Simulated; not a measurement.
C2H6BFO, closed shell: a trajectory.

Input (in.yaml):

```yaml
crystal:
  periodic: [false, false, false]
  atoms:
    - {symbol: B, position_ang: [0.104507, -0.210772, -0.242313]}
    - {symbol: F, position_ang: [-1.268302, 0.296490, -1.237587]}
    - {symbol: O, position_ang: [1.295987, 0.062507, -0.813936]}
    - {symbol: C, position_ang: [0.731603, 1.287078, -0.238126]}
    - {symbol: H, position_ang: [-0.711843, 1.044812, -0.639145]}
    - {symbol: C, position_ang: [-0.420583, -1.322008, 0.700350]}
    - {symbol: H, position_ang: [0.677394, 2.078022, -0.987301]}
    - {symbol: H, position_ang: [1.217527, 1.608157, 0.679784]}
    - {symbol: H, position_ang: [-1.372570, -1.066208, 1.165662]}
    - {symbol: H, position_ang: [0.311153, -1.533823, 1.483547]}
    - {symbol: H, position_ang: [-0.564874, -2.244257, 0.129265]}
basis:
  gaussian: {orbitals: def2-SVP}
hamiltonian: {xc: pbe0, dispersion: d4}
md: {n_steps: 30, timestep: 0.75, temperature: 700, ensemble: nve, seed: 61, initial_velocities: maxwell_boltzmann}
```

Command:

```bash
dft run in.yaml --threads 4 --pin off --events-out ev --progress --plain --max-ram 9574MiB
```

What the program printed:

```
Functional definition: PBE0
  name "PBE0"
  cite "Adamo & Barone, J. Chem. Phys. 110, 6158 (1999) doi:10.1063/1.478522"
  cite "Perdew, Burke & Ernzerhof, Phys. Rev. Lett. 77, 3865 (1996) doi:10.1103/PhysRevLett.77.3865"
  parent pbe
  parameter a = 0.25
  parameter kappa = 0.804
  parameter beta = 0.06672455060314922
  exchange = (1 - a)*pbe_x(kappa = kappa, mu = beta*pi^2/3) + a*exact_x
  correlation = pbe_c(beta = beta)
1106 factors; integrals over basis functions are off by at most 3.9e-4 eV
mean field evaluation 1: about -7591.4077 eV, gradient 5.3e1 eV
mean field evaluation 2: about -7589.8644 eV, gradient 6.0e1 eV
mean field evaluation 4: about -7597.4353 eV, gradient 1.6e0 eV
mean field evaluation 8: about -7597.4900 eV, gradient 1.9e-1 eV
mean field evaluation 16: about -7597.4901 eV, gradient 2.4e-5 eV
mean field -7597.49008661 eV, -279.2026109192 hartree, gradient 2.4e-5 eV, S^2 0.000000; 0 other end points of the search recorded, 0 dependent functions left out
the calculation of the forces begins
reference -7597.49011146 eV, -279.2026118324 hartree; 20, 20 occupied and 80, 80 virtual orbitals, 1106 factors
md step     0: t =     0.00 fs  T =   700.0 K  F+E_penalty+E_count = -7597.63271942 eV  E_kin = 0.814338 eV  conserved = -7596.81838142 eV  (26 SCF iters)
md step     1: t =     0.75 fs  T =   650.5 K  F+E_penalty+E_count = -7597.57324573 eV  E_kin = 0.756755 eV  conserved = -7596.81649027 eV  (32 SCF iters, 3 dispersion substeps)
md step     2: t =     1.50 fs  T =   568.2 K  F+E_penalty+E_count = -7597.47292898 eV  E_kin = 0.660979 eV  conserved = -7596.81194983 eV  (32 SCF iters, 3 dispersion substeps)
md step     3: t =     2.25 fs  T =   509.1 K  F+E_penalty+E_count = -7597.40186840 eV  E_kin = 0.592237 eV  conserved = -7596.80963187 eV  (32 SCF iters, 3 dispersion substeps)
md step     4: t =     3.00 fs  T =   502.6 K  F+E_penalty+E_count = -7597.39671699 eV  E_kin = 0.584684 eV  conserved = -7596.81203313 eV  (31 SCF iters, 3 dispersion substeps)
md step     5: t =     3.75 fs  T =   525.4 K  F+E_penalty+E_count = -7597.42642320 eV  E_kin = 0.611253 eV  conserved = -7596.81517017 eV  (32 SCF iters, 3 dispersion substeps)
md step     6: t =     4.50 fs  T =   539.7 K  F+E_penalty+E_count = -7597.44387719 eV  E_kin = 0.627890 eV  conserved = -7596.81598697 eV  (30 SCF iters, 3 dispersion substeps)
md step     7: t =     5.25 fs  T =   529.9 K  F+E_penalty+E_count = -7597.43182977 eV  E_kin = 0.616501 eV  conserved = -7596.81532923 eV  (31 SCF iters, 3 dispersion substeps)
md step     8: t =     6.00 fs  T =   501.2 K  F+E_penalty+E_count = -7597.39721753 eV  E_kin = 0.583101 eV  conserved = -7596.81411609 eV  (31 SCF iters, 3 dispersion substeps)
md step     9: t =     6.75 fs  T =   468.7 K  F+E_penalty+E_count = -7597.35784895 eV  E_kin = 0.545234 eV  conserved = -7596.81261533 eV  (31 SCF iters, 3 dispersion substeps)
md step    10: t =     7.50 fs  T =   451.1 K  F+E_penalty+E_count = -7597.33621609 eV  E_kin = 0.524776 eV  conserved = -7596.81144027 eV  (31 SCF iters, 3 dispersion substeps)
md step    11: t =     8.25 fs  T =   462.8 K  F+E_penalty+E_count = -7597.34967856 eV  E_kin = 0.538368 eV  conserved = -7596.81131035 eV  (30 SCF iters, 3 dispersion substeps)
md step    12: t =     9.00 fs  T =   504.6 K  F+E_penalty+E_count = -7597.39951890 eV  E_kin = 0.586995 eV  conserved = -7596.81252386 eV  (31 SCF iters, 3 dispersion substeps)
md step    13: t =     9.75 fs  T =   560.4 K  F+E_penalty+E_count = -7597.46664062 eV  E_kin = 0.651914 eV  conserved = -7596.81472665 eV  (31 SCF iters, 3 dispersion substeps)
md step    14: t =    10.50 fs  T =   602.8 K  F+E_penalty+E_count = -7597.51800869 eV  E_kin = 0.701227 eV  conserved = -7596.81678199 eV  (32 SCF iters, 3 dispersion substeps)
md step    15: t =    11.25 fs  T =   608.8 K  F+E_penalty+E_count = -7597.52526831 eV  E_kin = 0.708218 eV  conserved = -7596.81705018 eV  (32 SCF iters, 3 dispersion substeps)
md step    16: t =    12.00 fs  T =   579.2 K  F+E_penalty+E_count = -7597.48894849 eV  E_kin = 0.673855 eV  conserved = -7596.81509342 eV  (27 SCF iters, 3 dispersion substeps)
md step    17: t =    12.75 fs  T =   540.9 K  F+E_penalty+E_count = -7597.44252038 eV  E_kin = 0.629253 eV  conserved = -7596.81326747 eV  (30 SCF iters, 3 dispersion substeps)
md step    18: t =    13.50 fs  T =   521.9 K  F+E_penalty+E_count = -7597.41986154 eV  E_kin = 0.607097 eV  conserved = -7596.81276501 eV  (30 SCF iters, 3 dispersion substeps)
md step    19: t =    14.25 fs  T =   537.4 K  F+E_penalty+E_count = -7597.43747815 eV  E_kin = 0.625213 eV  conserved = -7596.81226523 eV  (31 SCF iters, 3 dispersion substeps)
md step    20: t =    15.00 fs  T =   588.2 K  F+E_penalty+E_count = -7597.49949785 eV  E_kin = 0.684259 eV  conserved = -7596.81523883 eV  (30 SCF iters, 3 dispersion substeps)
md step    21: t =    15.75 fs  T =   634.2 K  F+E_penalty+E_count = -7597.55747960 eV  E_kin = 0.737760 eV  conserved = -7596.81971913 eV  (30 SCF iters, 3 dispersion substeps)
md step    22: t =    16.50 fs  T =   623.3 K  F+E_penalty+E_count = -7597.54379242 eV  E_kin = 0.725097 eV  conserved = -7596.81869496 eV  (31 SCF iters, 3 dispersion substeps)
md step    23: t =    17.25 fs  T =   560.5 K  F+E_penalty+E_count = -7597.46589480 eV  E_kin = 0.652035 eV  conserved = -7596.81385952 eV  (31 SCF iters, 3 dispersion substeps)
md step    24: t =    18.00 fs  T =   500.1 K  F+E_penalty+E_count = -7597.39164390 eV  E_kin = 0.581772 eV  conserved = -7596.80987213 eV  (31 SCF iters, 3 dispersion substeps)
md step    25: t =    18.75 fs  T =   492.5 K  F+E_penalty+E_count = -7597.38169299 eV  E_kin = 0.572934 eV  conserved = -7596.80875884 eV  (30 SCF iters, 3 dispersion substeps)
md step    26: t =    19.50 fs  T =   552.6 K  F+E_penalty+E_count = -7597.45359710 eV  E_kin = 0.642815 eV  conserved = -7596.81078197 eV  (32 SCF iters, 3 dispersion substeps)
md step    27: t =    20.25 fs  T =   653.0 K  F+E_penalty+E_count = -7597.57520392 eV  E_kin = 0.759629 eV  conserved = -7596.81557465 eV  (31 SCF iters, 3 dispersion substeps)
md step    28: t =    21.00 fs  T =   731.6 K  F+E_penalty+E_count = -7597.67255693 eV  E_kin = 0.851107 eV  conserved = -7596.82145035 eV  (31 SCF iters, 3 dispersion substeps)
md step    29: t =    21.75 fs  T =   721.2 K  F+E_penalty+E_count = -7597.66238593 eV  E_kin = 0.839057 eV  conserved = -7596.82332914 eV  (31 SCF iters, 3 dispersion substeps)
md step    30: t =    22.50 fs  T =   616.2 K  F+E_penalty+E_count = -7597.53218249 eV  E_kin = 0.716870 eV  conserved = -7596.81531295 eV  (27 SCF iters, 3 dispersion substeps)
Total energy: -7597.53220724 eV, -279.2041588236 hartree
Atom 0 at     0.369072    -0.218525    -0.039943 Å, force     0.753944     0.740872    -0.213034 eV/Å
Atom 1 at    -1.412188     0.284628    -1.244631 Å, force    -1.613956    -2.535605    -2.157365 eV/Å
Atom 2 at     1.458806     0.084701    -0.810365 Å, force    -1.818131    -0.224002     0.992342 eV/Å
Atom 3 at     0.715970     1.306547    -0.272015 Å, force     0.626441    -1.825897    -0.324264 eV/Å
Atom 4 at    -1.175666     1.011717    -0.799063 Å, force     0.805688     2.475139     1.592891 eV/Å
Atom 5 at    -0.526225    -1.347495     0.644054 Å, force     2.879243    -0.238783    -0.476437 eV/Å
Atom 6 at     0.293112     1.874137    -1.092927 Å, force    -0.123406     0.368461    -0.463393 eV/Å
Atom 7 at     1.402794     1.897912     0.294816 Å, force     0.385200     0.518019     0.881896 eV/Å
Atom 8 at    -1.273542    -0.907767     1.227259 Å, force    -1.559824     0.969601     1.115414 eV/Å
Atom 9 at     0.042496    -2.033396     1.313026 Å, force    -0.062568     0.252119    -0.392052 eV/Å
Atom 10 at    -0.996936    -1.929751    -0.130855 Å, force    -0.272630    -0.499924    -0.555998 eV/Å
Dipole moment:    -0.232830     0.227526     0.290340 e Å

[the SCF lines of later steps are left out]
```

The run took about 41 s on 4 CPU threads of an Arm Neoverse V1 (shared host).
